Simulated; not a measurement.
Q: Species: Cm56+. Configuration: [Kr] 4d4 (the NIST ground configuration). All-electron calculation, Dirac Kohn-Sham, BLYP, spin-unpolarised, spherical densities, finite nucleus; open shells fill j = l - 1/2 first; Fermi nuclear charge, rms radius 5.8153 fm. Program: a radial shooting solver on a logarithmic mesh with Libxc functionals.

Spin-orbit splittings of the eigenvalues, e(l+1/2) - e(l-1/2), with zeta = 2 splitting/(2l+1) and mean radii in bohr:

shell  occ.  splitting (eV)  zeta (eV)  <r> j=l-1/2  <r> j=l+1/2
2p        6            4744       3163      0.04252      0.05328
3p        6               ?          ?       0.1278       0.1462
3d       10           226.6      90.64       0.1255       0.1309
4p        6           374.4      249.6       0.2710       0.2984
4d        4           75.07      30.03       0.2851       0.2925
5p        0           160.8      107.2       0.4756       0.5132

Estimate the 3p splitting.

A: 1135 eV (zeta = 756.8 eV).

Run time: the run behind this needed 0.14 s (wall time) on one thread (processor not recorded).
